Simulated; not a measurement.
Family: cubic cages (RGeO1.5)8. Isolated molecules, 0 K electronic values unless said otherwise. Each species was relaxed from one start; no search for lower structures was made at this level. Multiplicities of some members were assumed.

A: R = OCH3
B: R = OH
C: R = CH3 ((CH3GeO1.5)8 cube)
D: R = SiH3
E: R = H ((HGeO1.5)8 cube)
F: R = C2H5 ((C2H5GeO1.5)8 cube)

Q: Put the candidates in order of LUMO, lowest first, for PBE0-D3(BJ)/def2-SVP // PBE-D3(BJ)/def2-SVP.

A: B (-2.08 eV), A (-1.95 eV), E (-0.88 eV), D (-0.68 eV), F (-0.39 eV), C (-0.22 eV)
